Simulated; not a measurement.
The numbers below are computed, except where a source is named.
Problem. Bh I, 107 electrons, occupied as [Rn] 5f14 6d5 7s2 (the NIST ground configuration). Level of theory: Dirac Kohn-Sham, PBE, spin-unpolarised, spherical densities, finite nucleus; open shells fill j = l - 1/2 first; Fermi nuclear charge, rms radius 5.97 fm (estimated from 0.836 A^(1/3) + 0.57 fm) (a radial shooting solver on a logarithmic mesh with Libxc functionals). Some entries of the table are withheld. Estimate them.

orbital  occ.  eigenvalue (eV)  <1/r> (bohr^-1)  <r^2> (bohr^2)
1s1/2       2        -169245.8            166.1       0.0001652
2s1/2       2        -33631.96            43.79        0.002367
2p1/2       2        -32691.79              (1)        0.001554
2p3/2       4        -24301.36              (2)        0.002704
3s1/2       2        -8885.638            15.53         0.01551
3p1/2       2        -8433.506            15.52         0.01364
3p3/2       4        -6426.383            11.02         0.01962
3d3/2       4        -5717.374            10.92         0.01443
3d5/2       6        -5355.073            10.19         0.01597
4s1/2       2        -2463.727            6.637         0.07005
4p1/2       2        -2246.422            6.548         0.06836
4p3/2       4        -1685.386            5.015         0.09294
4d3/2       4        -1345.504            4.846         0.08905
4d5/2       6        -1250.634            4.585         0.09623
4f5/2       6        -803.3642            4.362         0.08406
4f7/2       8        -776.0181            4.265         0.08727
5s1/2       2        -602.5978            3.047          0.2769
5p1/2       2        -508.3888            2.941          0.2902
5p3/2       4        -354.2418            2.345          0.3935
5d3/2       4        -216.7655            2.134          0.4568
5d5/2       6        -194.4351            2.026          0.4961
6s1/2       2              (3)            1.305           1.246
6p1/2       2         -64.7499            1.186             (4)
6p3/2       4         -37.2279           0.9251             (5)
5f5/2       6         -37.0313            1.595          0.7987
5f7/2       8         -32.9516            1.550          0.8446
7s1/2       2          -7.0491           0.4358           9.671
6d3/2       4          -5.0184           0.6145           5.418
6d5/2       1          -3.4353           0.5565           6.747

Solution. 
(1) 2p1/2 <1/r> (bohr^-1): 44.12
(2) 2p3/2 <1/r> (bohr^-1): 27.22
(3) 6s1/2 eigenvalue (eV): -95.8137
(4) 6p1/2 <r^2> (bohr^2): 1.480
(5) 6p3/2 <r^2> (bohr^2): 2.231

The run behind this took 0.2 s on one thread (processor not recorded).
